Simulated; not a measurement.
Process, species as SMILES: CCCCC=O → [CH2]CCCC=O + H atom (the C-H bond at the site shown breaks; other sites are not compared here)
Each molecule is optimised on its own at B3LYP-D3(BJ)/def2-TZVP, one conformer each, not searched for the lowest.

Wanted: bond dissociation energy (electronic energy difference), in eV. Valence correlation only, unless marked. UHF or UKS for open shells. No spin-orbit coupling. No relativistic terms. CBS(X,Y): correlation extrapolated as X^-3; Hartree-Fock from the larger set. [CCSD(T)-MP2]/basis is that difference in the basis named.

RI-MP2/CBS(cc-pVTZ,cc-pVQZ)+[CCSD(T)-MP2]/cc-pVTZ gives 4.77 eV.

### Question
Another calculation gave 4.60 eV. Which level was it?
A) SVWN5/def2-TZVPD
B) PBE-QIDH/def2-TZVPD
C) r2SCAN/def2-TZVPD
D) wB97M-V/def2-TZVPD

### Answer
B, PBE-QIDH/def2-TZVPD. The others give 4.48 (r2SCAN), 5.07 (SVWN5), 4.72 (wB97M-V) eV.
